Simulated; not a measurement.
Gas-phase electronic energies from the program, PBE0-D4/def2-TZVP geometries. CBS: MP2 limit from def2 TZ/QZ plus the TZ coupled-cluster correction, frozen cores. This one scheme is used for every species. DFT in def2-TZVPP. B3LYP here is the variant with VWN-RPA as its local correlation; programs differ in this. For Br outer-core shells are correlated without core-valence functions, which leaves a few kJ/mol of doubt a bond. Scalar relativity is left out up to krypton. One conformer a species, not always the lowest.

`B[SiH2]CBr` + H–F → `B[SiH2]F` + `CBr`  (ligand exchange at the Si–C bond)

```json
{"level": "PBE", "ΔE (kJ/mol)": "-130.4"}
{"level": "B3LYP", "ΔE (kJ/mol)": "-149.2"}
{"level": "HF/def2-TZVPP", "ΔE (kJ/mol)": "-163.7"}
{"level": "MP2/CBS(def2)", "ΔE (kJ/mol)": "-128.4"}
```

What does CCSD(T)/CBS give? (Best estimate.)

The calculation gave: -129.9 kJ/mol. The listed levels differ from it by -0.5, -19.3, -33.8, 1.5 kJ/mol.

Largest T1 diagnostic among the species: 0.012.

The D4 term adds +10.1 kJ/mol with B3LYP and +5.6 kJ/mol with PBE0; it sums over pairs of atoms, weighted by their polarisabilities, and B3LYP, whose exchange is more repulsive, gets the larger term. In def2-TZVPP, CCSD(T) changes the Hartree–Fock value by +32.4 kJ/mol (the triples alone add +4.6 kJ/mol) and MP2 changes it by +33.9 kJ/mol.

CCSD(T)/CBS has its own doubt, a few kJ/mol and more with outer-core shells, so smaller differences from it don't rank the levels.

Wall-clock times of runs on species here (2 to 10 atoms): PBE0-D4/def2-TZVPP single point (4 runs), 0.15 to 3.2 s each on 2 to 4 threads; PBE0-D4/def2-TZVP vibrational analysis (3 runs), 1.2 to 31 s each on 2 threads. They ran on Arm Neoverse V2 or Intel Xeon Platinum 8488C (where recorded). Some hosts were shared with other jobs. The program was a development build.
